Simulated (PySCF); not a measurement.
A species of formula C4H8OSi has this rotational fingerprint, computed with PBE0-D3(BJ)/def2-SVP geometry optimisation, gas phase (PySCF):

- Rotational constants: A = 8686, B = 1451, C = 1325 MHz
- Dipole components: |μa| = 0.04 D, |μb| = 0.95 D, |μc| = 0.40 D
- Inertial defect: -24.90 u·Å²
- κ: -0.97

Problem. Which structure is it? (One computed conformer of each.)
A. `[CH3:1][C:2](=[O:3])[SiH:4]1[CH2:5][CH2:6]1` with C1–C2–Si4–C5 -27°
B. `C1CC([C@H]1[SiH3])=O`
C. `[CH3:1][O:2][C@@H:3]1[CH:4]=[CH:5][SiH2:6]1` with C1–O2–C3–C4 177°
D. `[CH2:1]=[C:2]1[CH2:3][C@@H:4]1[O:5][SiH3:6]` with C3–C4–O5–Si6 81°

Solution. D. It is C=C1C[C@@H]1O[SiH3], a near-prolate asymmetric top, point group C1. The candidates at the same level (rigid rotor, commonest isotopes):

```
             SMILES  A (MHz)  B (MHz)  C (MHz)  μa (D)  μb (D)  μc (D)  Δ (u·Å²)  point group                        rotor
C=C1C[C@@H]1O[SiH3]     8686     1451     1325    0.04    0.95    0.40    -24.90           C1  near-prolate asymmetric top
    CC(=O)[SiH]1CC1     5424     1896     1601    1.80    1.87    0.01    -43.97      near Cs               asymmetric top
O=C1CC[C@@H]1[SiH3]     4254     2331     1710    0.54    2.64    0.23    -40.04           C1               asymmetric top
CO[C@@H]1C=C[SiH2]1     5651     2171     1689    0.20    0.35    0.79    -23.03           C1               asymmetric top
```

`CC(=O)[SiH]1CC1` has A 38 % too low; `O=C1CC[C@@H]1[SiH3]` has B 61 % too high; `CO[C@@H]1C=C[SiH2]1` has B 50 % too high. No structure here is proved a minimum.

Run times: 4 timed runs behind this (PBE0-D3(BJ)/def2-SVP geometry optimisation; inputs of 14 atoms) took 28 s to 2 min of wall time each, on one thread of various Arm Neoverse processors. The hosts were shared with other jobs, which can slow a run.
